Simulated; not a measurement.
Reactions of `[NH]=[W](=[NH])([F])[Cl]`.

Gas-phase electronic energies from the program, PBE0-D4/def2-TZVP geometries. CCSD(T)/CBS is the MP2 limit (def2-TZVPP, def2-QZVPP) plus CCSD(T) − MP2 in def2-TZVPP, frozen cores. This one scheme is used for every species. def2 core potentials past Kr. For Ge, W outer-core shells are correlated without core-valence functions, which leaves a few kJ/mol of doubt a bond. Scalar relativity is left out up to krypton. One conformer a species, not always the lowest.

Order these by ΔE at CCSD(T)/CBS, lowest first. (Estimate.)
A. `[NH]=[W](=[NH])([F])[Cl]` + `[OH][GeH]([Cl])[CH2]Cl` → `[NH]=[W](=[NH])([Cl])[Cl]` + `[OH][GeH]([F])[CH2]Cl`
B. `[NH]=[W](=[NH])([F])[Cl]` + CH₄ → `[CH3][W](=[NH])(=[NH])[F]` + HCl
C. `[NH]=[W](=[NH])([F])[Cl]` + `N=C(CN)CF` → `[NH]=[W](=[NH])([NH2])[Cl]` + `N=C(CF)CF`
D. `[NH]=[W](=[NH])([F])[Cl]` + CH₄ → `[CH3][W](=[NH])(=[NH])[Cl]` + H–F
E. `[NH]=[W](=[NH])([F])[Cl]` + `CC=N` → `[CH3][W](=[NH])(=[NH])[F]` + `N=CCl`
F. `[NH]=[W](=[NH])([F])[Cl]` + NH₃ → `[NH]=[W](=[NH])([NH2])[Cl]` + H–F

A (-0.8 kcal/mol), F (+8.6 kcal/mol), C (+13.2 kcal/mol), D (+28.6 kcal/mol), B (+32.1 kcal/mol), E (+35.5 kcal/mol).

Largest T1 diagnostic: 0.020, for `[CH3][W](=[NH])(=[NH])[F]`.

Wall-clock times of runs on species here (2 to 13 atoms): PBE0-D4/def2-TZVPP single point (15 runs), 0.15 to 5 s each; CCSD(T)/def2-TZVPP single point (15 runs), 0.25 s to 6 min each. They ran on 2 to 4 threads of various AMD EPYC, Arm Neoverse and Intel Xeon processors (where recorded). Some hosts were shared, and the program was a development build.
